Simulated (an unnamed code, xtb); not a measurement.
System: sum formula H6Si2O (charge 0, singlet). SMILES: [SiH3]O[SiH3]

Atoms: Si1, O2, Si3, H4, H5, H6, H7, H8, H9. Bonds: Si1-O2, Si1-H4, Si1-H5, Si1-H6, O2-Si3, Si3-H7, Si3-H8, Si3-H9.

Optimised bond lengths (Å) and angles (degrees) at several levels: GFN1-xTB with xtb; HF/def2-TZVP with the unnamed code; MP2/def2-TZVP with the unnamed code.

| coordinate | GFN1-xTB | HF/def2-TZVP | MP2/def2-TZVP |
|---|---|---|---|
| Si1-O2 | 1.657 | 1.611 | 1.642 |
| Si1-H4 | 1.448 | 1.475 | 1.478 |
| Si1-H6 | 1.448 | 1.473 | 1.474 |
| O2-Si3 | 1.657 | 1.611 | 1.642 |
| O2-Si1-H4 | 107.5 | 110.0 | 110.2 |
| O2-Si1-H6 | 107.6 | 109.4 | 108.2 |
| H4-Si1-H5 | 111.3 | 109.0 | 109.0 |
| H4-Si1-H6 | 111.4 | 109.3 | 109.7 |
| Si1-O2-Si3 | 179.9 | 166.5 | 145.8 |
